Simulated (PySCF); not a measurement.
**Two-photon absorption: `InChI=1S/C4H9B/c1-4-5(2)3/h4H,1H2,2-3H3`**

Cartesian coordinates in Å; atom numbers follow the order of the lines, from 1:
```xyz
14

C     1.900   -0.925   -0.723
C     1.118   -0.605    0.306
B    -0.252    0.126    0.198
C    -0.669    0.902   -1.111
C    -1.233    0.075    1.433
H     2.829   -1.464   -0.609
H     1.630   -0.674   -1.736
H     1.455   -0.915    1.291
H     0.170    1.294   -1.680
H    -1.359    1.721   -0.918
H    -1.196    0.210   -1.770
H    -1.204   -0.873    1.965
H    -0.921    0.834    2.152
H    -2.269    0.292    1.181
```

Computed with TDDFT wB97X-D/def2-SVPD excited states, vertical, gas phase in PySCF. Geometry: GFN2-xTB.

Question: Give the one- and two-photon strengths of the lowest singlets.

Answer: δ for parallel linear polarisation; σ at the peak of a Lorentzian of half width 0.1 eV, single beam; Ω is circular over linear.
| state | E (eV) | f | photon λ (nm) | δ (au) | σ (GM) | Ω | main |
| --- | --- | --- | --- | --- | --- | --- | --- |
| S1 | 5.65 | 0.004 | 439 | 1.35 | 0.02 | 1.21 | HOMO−1→LUMO 0.90 |
| S2 | 5.87 | 0.061 | 423 | 1.57 | 0.02 | 1.50 | HOMO−2→LUMO 0.61, HOMO→LUMO 0.34 |
| S3 | 6.37 | 0.253 | 389 | 104 | 1.54 | 0.75 | HOMO→LUMO 0.57, HOMO−2→LUMO 0.33 |
| S4 | 7.75 | 0.002 | 320 | 1.21 | 0.03 | 1.50 | HOMO−3→LUMO 0.64, HOMO−5→LUMO 0.10 |
| S5 | 7.80 | 0.058 | 318 | 4.19 | 0.09 | 1.21 | HOMO→LUMO+1 0.80, HOMO→LUMO+2 0.10 |

Among these, the strongest one-photon state is S3, the strongest two-photon state S3, with a dipole change of 1.6 D (relaxed, norm of the difference vector).

Timing: the PySCF run behind this (14 atoms in its input) took 24 s (wall time) on one thread of Arm Neoverse V2. The host was shared with other jobs.
